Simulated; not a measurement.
Ir+, configuration [Kr] 4d10 4f14 5s2 5p5 5d7 6s1 7s1 (not the ground configuration).

All-electron calculation, Dirac Kohn-Sham, OLYP, spin-unpolarised, spherical densities, finite nucleus; open shells fill j = l - 1/2 first; Fermi nuclear charge, rms radius 5.4032 fm. Program: a radial shooting solver on a logarithmic mesh with Libxc functionals.

Energy parts (eV):
part                       energy
total                  -485951.50
kinetic                 553440.20
electron-nucleus      -1217969.92
Hartree                 188230.04
exchange-correlation     -9651.81

Orbitals (lengths in bohr, moments of r in powers of bohr):
orbital	occ.	eigenvalue (eV)	<r^2>	<1/r>	<r>	small-component weight
1s1/2	2	-75995.97	0.0004198	92.12	0.01744	8.50e-02
2s1/2	2	-13307.63	0.006361	22.56	0.07297	1.94e-02
2p1/2	2	-12752.93	0.004517	22.52	0.06017	1.95e-02
2p3/2	4	-11125.78	0.005709	18.59	0.06848	1.74e-02
3s1/2	2	-3127.722	0.04139	8.283	0.1899	6.44e-03
3p1/2	2	-2878.387	0.03782	8.200	0.1800	6.39e-03
3p3/2	4	-2521.956	0.04430	7.176	0.1953	5.79e-03
3d3/2	4	-2104.693	0.03409	7.075	0.1704	5.68e-03
3d5/2	6	-2027.552	0.03586	6.838	0.1751	5.52e-03
4s1/2	2	-682.0249	0.2023	3.497	0.4231	2.16e-03
4p1/2	2	-576.6586	0.2072	3.388	0.4264	2.07e-03
4p3/2	4	-492.2339	0.2409	3.032	0.4602	1.84e-03
4d3/2	4	-319.2264	0.2572	2.825	0.4714	1.64e-03
4d5/2	6	-303.5242	0.2694	2.742	0.4826	1.58e-03
4f5/2	6	-83.0697	0.3420	2.341	0.5288	1.20e-03
4f7/2	8	-79.9224	0.3519	2.308	0.5364	1.18e-03
5s1/2	2	-115.7041	1.063	1.400	0.9735	5.27e-04
5p1/2	2	-82.3130	1.257	1.276	1.055	4.48e-04
5p3/2	3	-68.3738	1.493	1.150	1.150	3.82e-04
5d3/2	4	-23.6622	2.708	0.8548	1.526	2.18e-04
5d5/2	3	-22.1977	2.887	0.8262	1.574	2.06e-04
6s1/2	1	-17.8882	7.056	0.5128	2.503	8.70e-05
7s1/2	1	-5.3606	41.69	0.2034	6.134	1.61e-05

The highest occupied level is 7s1/2 at -5.361 eV. The density falls to 0.001 e/bohr^3 at r = 4.10 bohr. Summed over all electrons, <r^2> = 87.39 bohr^2, which gives a Langevin (diamagnetic) susceptibility term of -69.2 x 10^-6 cm^3/mol.

The calculation behind this needed 0.3 s of wall time on one thread (processor not recorded).
